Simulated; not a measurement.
Species: the thorium ion Th+. Configuration: [Hg] 6p4 6d1 7s2 7d2 (not the ground configuration). Calculated with a radial shooting solver on a logarithmic mesh with Libxc functionals: Dirac Kohn-Sham, PBE, spin-unpolarised, spherical densities, finite nucleus; open shells are shared between the two j in proportion to 2j + 1; Fermi nuclear charge, rms radius 5.7848 fm.

Normalised radial functions P(r) = r R(r) (large component), r in bohr:

r	6p1/2	6d3/2
0.000919	0.0090	0.0000
0.001087	0.0105	0.0000
0.001286	0.0123	0.0000
0.001509	0.0144	0.0001
0.001785	0.0170	0.0001
0.002112	0.0201	0.0001
0.002498	0.0238	0.0002
0.002931	0.0282	0.0002
0.003468	0.0336	0.0004
0.004102	0.0402	0.0005
0.004814	0.0477	0.0008
0.005694	0.0571	0.0012
0.006736	0.0682	0.0017
0.007968	0.0812	0.0026
0.009351	0.0952	0.0038
0.01106	0.1115	0.0056
0.01309	0.1288	0.0083
0.01548	0.1462	0.0122
0.01816	0.1611	0.0174
0.02149	0.1727	0.0251
0.02542	0.1768	0.0356
0.03007	0.1693	0.0496
0.03529	0.1474	0.0667
0.04174	0.1056	0.0884
0.04938	0.0434	0.1131
0.05794	-0.0319	0.1373
0.06854	-0.1184	0.1594
0.08108	-0.1958	0.1720
0.09592	-0.2413	0.1672
0.1126	-0.2335	0.1396
0.1332	-0.1576	0.0819
0.1575	-0.0177	-0.0027
0.1863	0.1529	-0.1015
0.2187	0.2905	-0.1872
0.2587	0.3452	-0.2396
0.306	0.2642	-0.2269
0.3591	0.0657	-0.1439
0.4247	-0.2062	0.0052
0.5024	-0.4358	0.1797
0.5944	-0.5145	0.3242
0.6975	-0.3946	0.3839
0.8251	-0.0847	0.3313
0.976	0.3175	0.1609
1.155	0.6810	-0.0909
1.355	0.8924	-0.3515
1.603	0.9286	-0.5838
1.896	0.7988	-0.7222
2.243	0.5784	-0.7434
2.632	0.3631	-0.6661
3.113	0.1871	-0.5190
3.683	0.0792	-0.3513
4.322	0.0284	-0.2110
5.113	0.0076	-0.1060
6.048	0.0015	-0.0447
7.154	0.0002	-0.0153
8.396	0.0000	-0.0043
9.932	0.0000	-0.0009
11.75	0.0000	-0.0001
13.9	0.0000	0.0000
16.31	0.0000	0.0000
19.29	0.0000	0.0000

6p1/2: eigenvalue -48.362 eV, 4 radial nodes at r = 0.0543, 0.160, 0.375, 0.856 bohr, <r> = 1.66 bohr, 90 % of the charge inside 2.35 bohr. 6d3/2: eigenvalue -18.346 eV, 3 radial nodes at r = 0.157, 0.423, 1.09 bohr, <r> = 2.41 bohr, 90 % of the charge inside 3.51 bohr.

The run behind this needed 0.18 s (wall time) on one thread (processor not recorded).
